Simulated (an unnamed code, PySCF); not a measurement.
The unnamed-code input:
Unnamed-code input:
```yaml
crystal:
  periodic: [false, false, false]
  atoms:
    - {symbol: Cl, position_ang: [-0.00000000, -0.00000000, -1.31702698]}
    - {symbol: Ge, position_ang: [0.00000000, 0.00000000, 0.69967058]}
basis:
  gaussian:
    orbitals: def2-SVPD
hamiltonian:
  xc: {name: wB97M-V}
total_charge: 1
accuracy: high
```

Task: Write the same job for PySCF.

Result: This is not unique; one that fits is 
```python
from pyscf import gto, scf, dft

mol = gto.Mole()
mol.atom = '''
    Cl   -0.00000000   -0.00000000   -1.31702698
    Ge    0.00000000    0.00000000    0.69967058
'''
mol.basis = 'def2-svpd'
mol.charge = 1
mol.verbose = 4
mol.build()

mf = dft.RKS(mol)
mf.xc = 'wb97m_v'
mf.grids.atom_grid = (99, 590)
mf.grids.prune = None
mf.kernel()
```

Both were run: the unnamed code gave -2536.403985 Eh and PySCF -2536.403984 Eh, 0.001 mEh apart.
